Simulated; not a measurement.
Input:

Input:
```yaml
crystal:
  periodic: [false, false, false]
  atoms:
    - {symbol: Cd, position_ang: [-0.00000000, -0.00000000, -1.34399523]}
    - {symbol: Te, position_ang: [0.00000000, 0.00000000, 1.24061099]}
basis:
  gaussian:
    orbitals: def2-SVP
hamiltonian:
  xc: {name: PBE0}
```

**Question.** Which total energy does the run end on?

**Answer.** -435.74166 Eh (PBE0/def2-SVP). The basis has 57 functions.
